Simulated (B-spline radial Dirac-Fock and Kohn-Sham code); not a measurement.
## Characteristic X-ray lines: Es¹³⁺

System: the Es¹³⁺ ion, [Xe] 4f14 5d10 5f4 6s2 6p2.

The run's input, task.json:

```json
{"items": [{
  "Z": 99,
  "q": 13,
  "cfg": [[1, 0, 2], [2, 0, 2], [2, 1, 6], [3, 0, 2], [3, 1, 6], [3, 2, 10], [4, 0, 2], [4, 1, 6], [4, 2, 10], [4, 3, 14], [5, 0, 2], [5, 1, 6], [5, 2, 10], [5, 3, 4], [6, 0, 2], [6, 1, 2]],
  "A": 252,
  "rrms": 5.8505,
  "do": ["binding"]
}]}
```

Launch: `python xray_run.py task.json out`

Calculated with a radial atomic solver, using multi-electron Dirac-Fock with separately optimised hole states, Breit and Lamb-shift corrections added in first order. A line energy is the difference of two single-hole energies; the list is a selection of electric-dipole transitions between resolved j subshells. Electron correlation is not included.

| line | energy (keV) | wavelength (Å) |
| --- | --- | --- |
| K-O3 | 138.137 | 0.089754 |
| K-O2 | 138.045 | 0.089814 |
| Kβ2' (K-N3) | 137.054 | 0.090464 |
| Kβ2'' (K-N2) | 136.699 | 0.090698 |
| Kβ1 (K-M3) | 133.121 | 0.093137 |
| Kβ3 (K-M2) | 131.823 | 0.094053 |
| Kα1 (K-L3) | 118.009 | 0.10506 |
| Kα2 (K-L2) | 112.528 | 0.11018 |
| Lγ4 (L1-O3) | 26.538 | 0.46720 |
| L1-O2 | 26.446 | 0.46883 |
| L2-P1 | 25.853 | 0.47958 |
| Lγ6 (L2-O4) | 25.736 | 0.48176 |
| Lγ3 (L1-N3) | 25.455 | 0.48708 |
| L2-O1 | 25.434 | 0.48747 |
| Lγ2 (L1-N2) | 25.100 | 0.49396 |
| Lγ1 (L2-N4) | 24.833 | 0.49927 |
| Lγ5 (L2-N1) | 23.977 | 0.51711 |
| Lβ3 (L1-M3) | 21.522 | 0.57609 |
| Lβ1 (L2-M4) | 21.244 | 0.58363 |
| L3-P1 | 20.372 | 0.60861 |
| Lβ5 (L3-O5) | 20.269 | 0.61169 |
| L3-O4 | 20.255 | 0.61213 |
| Lβ4 (L1-M2) | 20.224 | 0.61305 |
| Lβ7 (L3-O1) | 19.953 | 0.62138 |
| Lβ2 (L3-N5) | 19.415 | 0.63860 |
| Lβ15 (L3-N4) | 19.352 | 0.64069 |
| Lη (L2-M1) | 18.874 | 0.65691 |
| Lβ6 (L3-N1) | 18.496 | 0.67035 |
| Lα1 (L3-M5) | 16.011 | 0.77437 |
| Lα2 (L3-M4) | 15.763 | 0.78657 |
